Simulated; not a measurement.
Calculated with an electronic-structure code (gas phase, PBE0-D4/def2-TZVP geometries, no zero-point term in ΔE). CCSD(T)/CBS is the MP2 limit (def2-TZVPP, def2-QZVPP) plus CCSD(T) − MP2 in def2-TZVPP, frozen cores. This one scheme is used for every species. Functionals use def2-TZVPP. One conformer a species, not always the lowest.

Reaction (formal exchange of groups at the Si–C bond): `BC[SiH](F)Cl` + `C#N` → `N#C[SiH](F)Cl` + `BC`

`BC[SiH](F)Cl`:

Z-matrix (Å, degrees):
```
C
Si 1 1.856
B 1 1.543 2 110.9
H 1 1.094 2 105.4 3 124.4
H 1 1.098 2 102.2 3 -120.5
Cl 2 2.042 1 110.9 3 -56.0
F 2 1.592 1 108.7 3 -174.0
H 2 1.475 1 113.6 3 66.2
H 3 1.195 1 120.9 2 97.7
H 3 1.197 1 120.2 2 -79.9
```

`C#N`:

Cartesian coordinates in Å:
```
C 0.011 0.023 0.003
N -0.479 -1.000 -0.160
H 0.468 0.977 0.156
```

`N#C[SiH](F)Cl`:

Cartesian coordinates in Å:
```
N -2.049 -0.266 1.325
C -1.105 -0.146 0.676
Si 0.416 -0.016 -0.349
F 0.039 0.820 -1.634
Cl 1.818 0.961 0.722
H 0.881 -1.352 -0.740
```

`BC`:

Z-matrix (Å, degrees):
```
C
B 1 1.548
H 1 1.091 2 115.2
H 1 1.105 2 103.3 3 -114.8
H 1 1.091 2 115.2 3 130.4
H 2 1.199 1 120.9 3 -157.0
H 2 1.199 1 120.9 3 26.7
```

(1) Is it downhill or uphill in electronic energy at CCSD(T)/CBS, and by how much? (Estimate.)

(2) What do these levels give: B97M-V, BHLYP-D4, BHLYP, CAM-B3LYP, HF/def2-SVP, SCS-MP2/def2-QZVPP? (Estimate.)

Largest T1 diagnostic among the species: 0.014.

Answers

(1) Computed: Downhill: ΔE = -0.03 eV.

(2) The calculation gave: B97M-V -0.09, BHLYP-D4 -0.07, BHLYP -0.12, CAM-B3LYP -0.10, HF/def2-SVP -0.14, SCS-MP2/def2-QZVPP -0.09 eV.

In def2-TZVPP, CCSD(T) changes the Hartree–Fock value by +0.11 eV (the triples alone add +0.01 eV) and MP2 changes it by +0.10 eV. The D4 term adds +0.06 eV with B3LYP and +0.03 eV with PBE0; it sums over pairs of atoms, weighted by their polarisabilities, and B3LYP, whose exchange is more repulsive, gets the larger term.

B3LYP here is the variant with VWN-RPA as its local correlation; programs differ in this.

Wall-clock times of runs on species here (3 to 10 atoms): CCSD(T)/def2-SVP single point (4 runs), 0.25 to 4.2 s each; BHLYP-D4/def2-TZVPP single point (4 runs), 0.35 to 4.1 s each; B97M-V/def2-TZVPP single point (4 runs), 0.85 to 9 s each; MP2/def2-QZVPP single point (2 runs), 13 to 22 s each; PBE0-D4/def2-TZVP relaxation (4 runs), 1.3 to 58 s each; PBE0-D4/def2-TZVP vibrational analysis (4 runs), 3.6 s to 1.8 min each. They ran on 2 to 4 threads of Arm Neoverse V2 (where recorded). Some hosts were shared with other jobs. The program was a development build.
